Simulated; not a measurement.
Values are calculated unless marked as measured or tabulated.
Correlation energies from several functionals, in hartree. Species: Pd [Kr] 4d10; Ti4+ [Ar]; B+ [He] 2s2; Bi4+ [Xe] 4f14 5d10 6s1; Cu [Ar] 3d10 4s1. Level of theory: non-relativistic Kohn-Sham, PBE, spin-polarised, spherical densities, point nucleus (a radial shooting solver on a logarithmic mesh with Libxc functionals). Every spin shell is full or empty, so the densities are truly spherical. Functionals are evaluated on that one density, not self-consistently.

PW92: Pd -4.3417; Ti4+ -1.5857; B+ -0.25217; Bi4+ -8.4690; Cu -2.5436
PZ: Pd -4.3395; Ti4+ -1.5827; B+ -0.25197; Bi4+ -8.4762; Cu -2.5387
PBE: Pd -2.4143; Ti4+ -0.76557; B+ -0.091891; Bi4+ -4.9813; Cu -1.3411
AM05: Pd -4.0378; Ti4+ -1.4454; B+ -0.22108; Bi4+ -7.9916; Cu -2.3404
OP (B88): Pd -2.2471; Ti4+ -0.79828; B+ -0.11254; Bi4+ -4.3045; Cu -1.3182
TPSS: Pd -2.4162; Ti4+ -0.77004; B+ -0.093528; Bi4+ -4.9777; Cu -1.3438
revTPSS: Pd -2.4470; Ti4+ -0.78479; B+ -0.098799; Bi4+ -5.0148; Cu -1.3666
SCAN: Pd -2.4189; Ti4+ -0.74924; B+ -0.091128; Bi4+ -4.9930; Cu -1.3645
Tao-Mo: Pd -2.3294; Ti4+ -0.71181; B+ -0.070574; Bi4+ -4.8735; Cu -1.2775

Run times: 5 timed runs behind this took 0.13 to 0.42 s of wall time each (median 0.29 s), on one thread (processor not recorded).
